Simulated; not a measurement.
Reaction (formal exchange of groups at a Ge–C bond): `[CH3][GeH2][CH2]Cl` + `C#N` → `[CH3][GeH2][C]#N` + `CCl`

Program: an electronic-structure code. Geometries: PBE0-D4/def2-TZVP. ΔE: electronic, gas phase. CBS: MP2 limit from def2 TZ/QZ plus the TZ coupled-cluster correction, frozen cores. This one scheme is used for every species. DFT in def2-TZVPP. For Ge outer-core shells are correlated without core-valence functions, which leaves a few kJ/mol of doubt a bond. Scalar relativity is left out up to krypton. One conformer a species, not always the lowest.

`[CH3][GeH2][CH2]Cl`:

```xyz
11

C     0.853    1.369    0.290
Ge    0.626   -0.521   -0.122
C    -1.289   -0.982   -0.058
Cl   -2.215    0.032   -1.196
H     1.901    1.656    0.199
H     0.521    1.578    1.308
H     0.261    1.968   -0.403
H     1.352   -1.408    0.912
H     1.149   -0.853   -1.530
H    -1.457   -2.022   -0.336
H    -1.701   -0.815    0.936
```

`C#N`:

Z-matrix (Å, degrees):
```
C
N 1 1.146
H 1 1.069 2 180.0
```

`[CH3][GeH2][C]#N`:

```xyz
9

C     1.148   -0.541    0.338
Ge   -0.223    0.746   -0.147
C    -1.870   -0.229   -0.411
N    -2.838   -0.835   -0.562
H     0.865   -1.058    1.255
H     2.096   -0.027    0.498
H     1.271   -1.273   -0.460
H     0.062    1.454   -1.476
H    -0.511    1.763    0.963
```

`CCl`:

```xyz
5

C     0.100   -0.024    0.103
Cl   -1.116    0.271   -1.152
H    -0.362   -0.589    0.910
H     0.460    0.934    0.472
H     0.919   -0.592   -0.333
```

| level | ΔE (kcal/mol) |
| --- | --- |
| PBE0 | -12.7 |
| CCSD/CBS(def2) | -11.6 |

(1) What does CCSD(T)/CBS give? (Best estimate.)

Largest T1 diagnostic among the species: 0.014.

Answers

(1) Computed: -11.2 kcal/mol. The listed levels differ from it by -1.5, -0.4 kcal/mol.

The D4 term adds +1.5 kcal/mol with B3LYP and +0.8 kcal/mol with PBE0; it sums over pairs of atoms, weighted by their polarisabilities, and B3LYP, whose exchange is more repulsive, gets the larger term. In def2-TZVPP, CCSD(T) changes the Hartree–Fock value by +3.8 kcal/mol (the triples alone add +0.4 kcal/mol) and MP2 changes it by +4.0 kcal/mol.

B3LYP here is the variant with VWN-RPA as its local correlation; programs differ in this.

CCSD(T)/CBS has its own doubt, a few kJ/mol and more with outer-core shells, so smaller differences from it don't rank the levels.

Wall-clock times of runs on species here (3 to 11 atoms): PBE0-D4/def2-TZVPP single point (4 runs), 0.3 to 5.5 s each on 2 to 4 threads; PBE0-D4/def2-TZVP relaxation (4 runs), 1.3 to 30 s each on 2 to 4 threads; PBE0-D4/def2-TZVP vibrational analysis (3 runs), 3.6 s to 4.5 min each on 2 threads; CCSD(T)/def2-TZVPP single point (4 runs), 0.6 s to 3.2 min each on 2 to 4 threads. The processor was Arm Neoverse V1 (where recorded). Some hosts were shared, and the program was a development build.
